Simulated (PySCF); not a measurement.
Geometries of 2 isomers of C3H8O2Si, from PBE0-D3(BJ)/def2-SVP geometry optimisation, gas phase in PySCF. One conformer each, no zero-point energy, no frequencies.

Question: Which is lower in electronic energy at this level?
A.
```xyz
14
angstrom
C     -1.077    0.067   -0.622
C     -0.192    1.290   -0.418
O      1.182    0.968   -0.492
Si     1.749   -0.326    0.388
O      0.533   -1.463    0.378
C     -0.810   -1.025    0.406
H     -0.900   -0.340   -1.632
H     -2.137    0.368   -0.569
H     -0.400    2.047   -1.191
H     -0.423    1.759    0.560
H      2.045    0.096    1.791
H      2.951   -0.886   -0.274
H     -1.071   -0.656    1.419
H     -1.451   -1.900    0.211
```
B.
```xyz
14
angstrom
C     -0.648    1.220    1.475
C     -0.133    0.379    0.568
O     -0.767   -0.144   -0.502
C     -2.103    0.215   -0.736
O      1.127   -0.064    0.611
Si     1.806   -1.105   -0.538
H     -0.013    1.563    2.291
H     -1.677    1.566    1.420
H     -2.417   -0.308   -1.647
H     -2.201    1.304   -0.886
H     -2.749   -0.090    0.104
H      3.199   -1.285   -0.052
H      1.818   -0.487   -1.894
H      1.106   -2.420   -0.569
```

Answer: A. That is `C1CO[SiH2]OC1`, 44.0 kcal/mol below the other.

| SMILES | atoms numbered as above | E (Eh) | relative (kcal/mol) | relative (kJ/mol) | dipole (D) |
| --- | --- | --- | --- | --- | --- |
| C1CO[SiH2]OC1 | [CH2:1]1[CH2:2][O:3][SiH2:4][O:5][CH2:6]1 | -558.42739 | 0.0 | 0.0 | 1.90 |
| C=C(OC)O[SiH3] | [CH2:1]=[C:2]([O:3][CH3:4])[O:5][SiH3:6] | -558.35724 | 44.0 | 184.2 | 2.06 |

As drawn, the higher has a C=C bond outside aromatic rings, which the lower lacks.

Of two timed runs behind this (PBE0-D3(BJ)/def2-SVP geometry optimisation; inputs of 14 atoms), the shorter needed 37 s of wall time and the longer 48 s, on one thread of AMD EPYC 9R45 (where recorded). Some hosts were shared, so the times are rough.
